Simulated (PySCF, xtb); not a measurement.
bifluoride (F2H), SMILES F.[F-] (of its parts, which are bonded in the computed structure), charge -1, multiplicity 1.

Harmonic wavenumbers (cm⁻¹) from GFN2-xTB run with xtb at its own minimum, in rising order: 490, 1176, 1176, 1517.

Problem. What does PySCF with B3LYP-D3(BJ)/def2-TZVPD give at its own minimum? (The exact figures need the calculation; the answer reports its results.)

Solution. 619, 1296, 1296, 1323. Paired by order, the mean absolute difference is 141 cm⁻¹ and the zero-point energies are 6.2 and 6.5 kcal/mol.
